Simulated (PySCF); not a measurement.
Constitutional and geometric isomers with formula C5H8. Isolated molecules, 0 K electronic values unless said otherwise. One relaxed conformer stands for each flexible species; it need not be the lowest. Strings in code marks are SMILES.

Quantity: electronic energy of isomers of C5H8 relative to `C=C/C=C/C` (C–C–C–C torsion 180°), in kcal/mol.

Case: `CCC1C=C1` (C–C–C–C torsion 147°). Geometry of `C(C1C=C1)C` (neutral, multiplicity 1, Å):

```xyz
13

C      1.6913    -0.4078    -0.3582
C      0.6298     0.5754     0.1334
C     -0.6531    -0.1174     0.5503
C     -2.0035     0.5195     0.3819
C     -1.7397    -0.4383    -0.4401
H      1.9297    -1.1440     0.4134
H      2.6177     0.1027    -0.6282
H      1.3392    -0.9534    -1.2368
H      1.0250     1.1444     0.9822
H      0.4021     1.3021    -0.6518
H     -0.5129    -0.8039     1.3889
H     -2.6834     1.2759     0.7326
H     -2.0422    -1.0552    -1.2677
```

**Question.** Predict the electronic energy of isomers of C5H8 relative to `C=C/C=C/C` (C–C–C–C torsion 180°) from B3LYP/3-21G // B3LYP-D3(BJ)/def2-TZVP (PySCF).

**Answer.** 45.8 kcal/mol.
